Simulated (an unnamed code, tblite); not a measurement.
Species of one formula, C4H16Cl2CoN4⁺ (singlet), each relaxed with PBE-D4/def2-SVP in the unnamed code.

The xTB rows come from tblite. Single mean-field runs in def2-TZVP are fitted with def2-universal-jkfit.

Run but left out: HF/STO-3G (A: restricted singlet, unstable in another Hartree–Fock run and untested here); HF/def2-SVP, HF/def2-TZVP, MP2/def2-SVP, MP2/def2-TZVP, CCSD/def2-SVP, CCSD(T)/def2-SVP (A: restricted singlet, unstable towards broken spin symmetry).

A: The restricted singlet is unstable towards broken spin symmetry in Hartree–Fock (as tested in another run); at PBE-D4/def2-SVP, PBE-D4/def2-TZVP, r2SCAN-D4/def2-TZVP, PBE0-D4/def2-SVP and others this wasn't settled. B: The restricted singlet is unstable towards broken spin symmetry in Hartree–Fock (as tested in another run); at PBE-D4/def2-SVP, PBE-D4/def2-TZVP, r2SCAN-D4/def2-TZVP, PBE0-D4/def2-SVP and others this wasn't settled.

Other spin states weren't relaxed.

A: cis-[CoCl2(en)2]+ (C4H16Cl2CoN4⁺)

B: trans-[CoCl2(en)2]+ (C4H16Cl2CoN4⁺)

Question: Estimate their order by electronic energy at PBE0-D4/def2-TZVP, counted from the lowest.

Answer: B (0.0) < A (15.1), in kcal/mol.

Question: Do the other levels pick the same lowest one?

Answer: All that were run do. Energies above each level's lowest (kcal/mol):

```tsv
level	A	B
GFN1-xTB	9.8	0.0
GFN2-xTB	7.1	0.0
PBE-D4/def2-SVP	14.0	0.0
PBE-D4/def2-TZVP	13.9	0.0
r2SCAN-D4/def2-TZVP	14.9	0.0
PBE0-D4/def2-SVP	15.5	0.0
PBE0-D4/def2-TZVP	15.1	0.0
CAM-B3LYP-D4/def2-TZVP	15.3	0.0
```
Point groups (tolerance 0.1 Å): A C2, B D2. A and B have the same bonds, so they are conformers or stereoisomers.

Timing: 16 timed runs behind this (inputs of 27 atoms), on 1 to 2 threads of AMD EPYC 7R13, plus one NVIDIA H100 GPU for 12 of the runs. Of these: PBE-D4/def2-TZVP single point in the unnamed code (2 runs), 4 to 4.9 s each on one NVIDIA H100 GPU, with 2 threads. The hosts and some GPUs were shared, so the times are rough. The unnamed code was a development build.
